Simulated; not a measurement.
**A barrier at the coupled-cluster level**

Start structure (HfH3Cl3O, closed shell), relaxed at PBE0-D4/def2-TZVP:

```csv
atom,x (Å),y (Å),z (Å)
Hf1,-0.1935,-0.3939,-0.9329
O2,0.9085,-1.1484,0.3921
Cl3,-0.1857,-1.7938,-2.8031
Cl4,-2.3787,-0.2041,-0.1229
Cl5,0.6345,1.7066,-1.5413
H6,-0.4098,1.4843,2.1161
H7,0.1591,1.8693,1.8225
H8,1.4657,-1.5197,1.0696
```

The step: HfHCl₃O ([OH][Hf]([Cl])([Cl])[Cl]) + H₂ → HfHCl₃ ([Cl][HfH]([Cl])[Cl]) + H₂O (still joined by a long Hf–O bond); bonds formed: Hf1–H7, O2–H6; bonds broken: H6–H7; bonds weakened to dative contacts: Hf1–O2. Computed with an electronic-structure code (basis: def2-TZVPP and def2-QZVPP); correlated methods freeze the cores. Core potentials replace the inner electrons of the atoms past krypton. Extrapolation: Hartree–Fock as exp(−7.88 √X), correlation as X^−2.97. Energies below are by CCSD(T) at an estimated basis limit (MP2 extrapolated from triple and quadruple zeta, plus CCSD(T) − MP2 in triple zeta).

(1) What are the electronic barrier and the energy of the step, from the start structure to the end structure? (An estimate is asked for; the value comes from the calculation.)

No T1 diagnostic of these runs exceeds 0.015.

Answers

(1) Computed: Barrier 149.0 kJ/mol; step energy 96.0 kJ/mol (uphill); reverse barrier, their difference, 53.0 kJ/mol. Barrier and step energy count from the start structure, the reverse barrier from the end structure.

The saddle point: One imaginary mode of 1120i cm⁻¹.
| pair | start (Å) | saddle (Å) | end (Å) |
| --- | --- | --- | --- |
| Hf1–H7 | 3.58 | 2.01 | 1.85 |
| O2–H6 | 3.41 | 1.20 | 0.96 |
| Hf1–O2 | 1.88 | 2.13 | 2.33 |
| H6–H7 | 0.75 | 1.06 | 2.34 |

Zero-point energy (harmonic, PBE0-D4): ZPE is 71.6 kJ/mol at the start and 80.3 kJ/mol at the saddle, so the barrier goes from 149.0 to 157.7 kJ/mol.

Labels in which every atom is bracketed show which atoms are joined, not bond orders.

For scale, one of the runs: CCSD(T)/def2-TZVPP, 255 basis functions, launched by `dft run in.yaml --threads 8 --pin off --events-out ev --progress --plain --max-ram 19148MiB`. Hardware: 8 CPU threads of an Arm Neoverse V2, shared host. Wall time 2.4 min; peak host memory 6 GiB.
